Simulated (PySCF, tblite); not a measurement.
Isomers of C5H9PS, one GFN2-xTB conformer each. Single-point energies are computed at PBE0/pcSseg-1 (PySCF, gas phase, no added dispersion term), electronic only.

Question: Rank them by PBE0/pcSseg-1 energy, lowest first (kcal/mol).
A. `CC#CP(C)(C)=S`
B. `[CH2:1]=[CH:2][P@@:3]1(=[S:4])[CH2:5][C@H:6]1[CH3:7]` with C1–C2–P3–S4 5°
C. `[CH3:1][C:2]1=[CH:3][CH2:4][CH2:5][P@@H:6]1=[S:7]` with C2–C3–C4–C5 15°, C3–C4–C5–P6 -20°, C4–C5–P6–S7 143°, C1–C2–P6–C5 169°
D. `[CH2:1]=[CH:2][P:3]([CH3:4])(=[S:5])[CH:6]=[CH2:7]` with C1–C2–P3–C4 -129°, C2–P3–C6–C7 -126°
E. `[CH2:1]=[CH:2][C@@H:3]1[CH2:4][CH2:5][P@H:6]1=[S:7]` with C1–C2–C3–C4 128°, C2–C3–C4–C5 -144°, C3–C4–C5–P6 21°, C4–C5–P6–S7 -142°, C2–C3–P6–C5 140°
F. `[CH3:1][CH2:2][P@@:3]1(=[S:4])[CH:5]=[C:6]1[CH3:7]` with C1–C2–P3–S4 55°
G. `[CH3:1][P:2]1(=[S:3])[CH2:4][CH:5]=[CH:6][CH2:7]1` with C1–P2–C4–C5 85°, P2–C4–C5–C6 16°, C5–C6–C7–P2 -16°, C1–P2–C7–C6 -85°

Answer: G (0.0), C (6.0), D (26.1), E (28.8), A (29.0), B (34.9), F (38.9).

As drawn, the highest has a three-membered ring, which the lowest lacks. Neighbours under 2.5 kcal/mol apart (C=C[C@@H]1CC[P@H]1=S and CC#CP(C)(C)=S) can change places with a better method, another conformer or zero-point energy. GFN2-xTB itself gives, in the same order: 1.4, 0.0, 36.1, 20.5, 29.0, 39.5, 49.0. GFN2-xTB puts CC1=CCC[P@@H]1=S lowest instead; measured from each level's own lowest isomer, the values differ by up to 10.1 kcal/mol (CC[P@@]1(=S)C=C1C: 49.0 against 38.9).

Which frontier levels, dipoles and rotational constants go with these structures?

```json
{"SMILES": "CP1(=S)CC=CC1", "HOMO (eV, PBE0/pcSseg-1)": "-6.39", "LUMO (eV)": "-0.17", "dipole (D)": "4.75", "A, B, C (MHz)": "3147, 1347, 1305"}
{"SMILES": "CC1=CCC[P@@H]1=S", "HOMO (eV, PBE0/pcSseg-1)": "-6.50", "LUMO (eV)": "-0.52", "dipole (D)": "4.87", "A, B, C (MHz)": "2630, 1581, 1065"}
{"SMILES": "C=CP(C)(=S)C=C", "HOMO (eV, PBE0/pcSseg-1)": "-6.53", "LUMO (eV)": "-1.02", "dipole (D)": "4.18", "A, B, C (MHz)": "1926, 1537, 1367"}
{"SMILES": "C=C[C@@H]1CC[P@H]1=S", "HOMO (eV, PBE0/pcSseg-1)": "-6.65", "LUMO (eV)": "-0.16", "dipole (D)": "4.50", "A, B, C (MHz)": "2466, 1498, 1015"}
{"SMILES": "CC#CP(C)(C)=S", "HOMO (eV, PBE0/pcSseg-1)": "-6.33", "LUMO (eV)": "-0.07", "dipole (D)": "5.06", "A, B, C (MHz)": "2472, 1036, 921.0"}
{"SMILES": "C=C[P@@]1(=S)C[C@H]1C", "HOMO (eV, PBE0/pcSseg-1)": "-6.20", "LUMO (eV)": "-1.00", "dipole (D)": "4.55", "A, B, C (MHz)": "2309, 1512, 1068"}
{"SMILES": "CC[P@@]1(=S)C=C1C", "HOMO (eV, PBE0/pcSseg-1)": "-6.27", "LUMO (eV)": "-0.55", "dipole (D)": "4.81", "A, B, C (MHz)": "2093, 1448, 1083"}
```

What happens when harmonic zero-point energies from GFN2-xTB frequencies are added?

```csv
SMILES,ZPE (kcal/mol),electronic (kcal/mol),with ZPE (kcal/mol)
CP1(=S)CC=CC1,78.4,0.0,0.0
CC1=CCC[P@@H]1=S,78.5,6.0,6.1
C=CP(C)(=S)C=C,76.3,26.1,24.0
C=C[C@@H]1CC[P@H]1=S,78.0,28.8,28.5
CC#CP(C)(C)=S,76.3,29.0,26.9
C=C[P@@]1(=S)C[C@H]1C,78.0,34.9,34.5
CC[P@@]1(=S)C=C1C,77.9,38.9,38.3
```

The zero-point energies span 2.2 kcal/mol. The lowest isomer stays, but the order above it changes.

Wall-clock times with 16 atoms in the input, where recorded: PBE0/pcSseg-1 NMR shielding in PySCF (7 runs), 20 s to 1.7 min each. They ran on one thread of Arm Neoverse V1 or Arm Neoverse V2 (where recorded). Each time covers all that its run computed. Some hosts were shared, so the times are rough.
